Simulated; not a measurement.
Ligand exchange: C2H9ClSi2 + C2H6O → C2H10OSi2 + C2H5Cl

Species: C2H9ClSi2 `C[SiH2]C[SiH2]Cl`, singlet; C2H6O (ethanol) `CCO`, singlet; C2H10OSi2 `C[SiH2]C[SiH2]O`, singlet; C2H5Cl (chloroethane) `CCCl`, singlet. The partners trade Cl for OH: Si–Cl and C–OH bonds give way to Si–OH and C–Cl.

Shapes, held fixed at every level: PBE0-D4/def2-TZVP. Flexible molecules stand in one conformer, not always the lowest. Programs: an electronic-structure code. Electronic energies: no zero-point or thermal term.

(1) Estimate ΔE of this reaction.

Results:

(1) The highest level, CCSD(T)/CBS estimate, gives ΔE = -18.5 kJ/mol; the levels span -20.1 to -10.9. The column of differences is taken from that level and isn't an error. No measured value is set beside it here. The CBS estimate extrapolates MP2 from def2-TZVPP and def2-QZVPP and adds CCSD(T) − MP2 in the triple-zeta set, cores frozen.

| level | kind | ΔE (kJ/mol) | less CCSD(T)/CBS estimate |
| --- | --- | --- | --- |
| HF/def2-TZVPP | Hartree–Fock | -13.7 | +4.8 |
| PBE-D4/def2-TZVPP | GGA | -11.1 | +7.4 |
| PBE0-D4/def2-TZVPP | global hybrid | -10.9 | +7.6 |
| wB97M-V/def2-TZVPP | range-separated hybrid | -15.2 | +3.3 |
| wB97X-V/def2-TZVPP | range-separated hybrid | -13.7 | +4.8 |
| B2PLYP/def2-TZVPP | double hybrid | -17.5 | +1.0 |
| MP2/def2-TZVPP | perturbation theory | -20.1 | -1.6 |
| CCSD(T)/CBS estimate | coupled cluster or CI | -18.5 | 0.0 |

Cost: 26 of the runs behind this (inputs of 8 to 15 atoms) took 1.7 to 66 s of wall time each (median 3.7 s), on 2 threads of AMD EPYC 7R13 or Arm Neoverse V1 (where recorded), plus one NVIDIA H100 GPU for 12 of the runs. Some hosts and some GPUs were shared, and the program was a development build.
